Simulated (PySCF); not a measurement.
A survey of ²⁹Si NMR shifts

- geometry: PBE0-D3(BJ)/def2-SVP
- shieldings: GIAO PBE0/pcSseg-1
- code: PySCF 2.14.0 with density-fitted response routines
- one computed conformer, no solvent model, relativity neglected, averaged over atoms made equivalent by symmetry, fast rotation or ring inversion

Shieldings were converted by a linear fit to measured shifts: ²⁹Si: δ = 279.39 − 0.832σ (rms 9.7 ppm, 87 shifts, 23.4 ppm with the 5 outliers that the fit left out vs TMS, solution or neat liquid). A few per cent of atoms miss by over 2 rms, more outside the fitted compound classes.

**Question.** Give the ²⁹Si shifts of `C=CO[SiH2]NC`, `C=CCO[SiH2]N`, `[SiH3]O[SiH2][SiH3]`.

**Answer.** 
```json
{"compound": "C=CO[SiH2]NC", "environment": "silicon bonded to N, O, 2 H", "δ (ppm)": "-37.9"}
{"compound": "C=CCO[SiH2]N", "environment": "silicon bonded to N, O, 2 H", "δ (ppm)": "-42.2"}
{"compound": "[SiH3:1][O:2][SiH2:3][SiH3:4]", "environment": "Si3: silicon bonded to O, Si, 2 H", "δ (ppm)": "-30.4"}
{"compound": "[SiH3:1][O:2][SiH2:3][SiH3:4]", "environment": "Si1: silicon bonded to O, 3 H", "δ (ppm)": "-43.4"}
{"compound": "[SiH3:1][O:2][SiH2:3][SiH3:4]", "environment": "Si4: silicon bonded to Si, 3 H", "δ (ppm)": "-105.2"}
```

**Question.** Match the shifts -26.0, -42.2, -127.3 ppm to `C[SiH2]NC(C)=O`, `CC(=O)[SiH]1CC1`, `F[SiH2]F`.

**Answer.** -26.0: F[SiH2]F (silicon bonded to 2 F, 2 H); -42.2: C[SiH2]NC(C)=O (silicon bonded to C, N, 2 H); -127.3: CC(=O)[SiH]1CC1 (silicon bonded to 3 C, H, in a 3-membered ring).

Timing: 6 timed runs behind this (PBE0/pcSseg-1 NMR shielding; inputs of 5 to 15 atoms) took 2.6 to 39 s of wall time each (median 14 s), on one thread of various Arm Neoverse processors (where recorded). Some hosts were shared with other jobs.
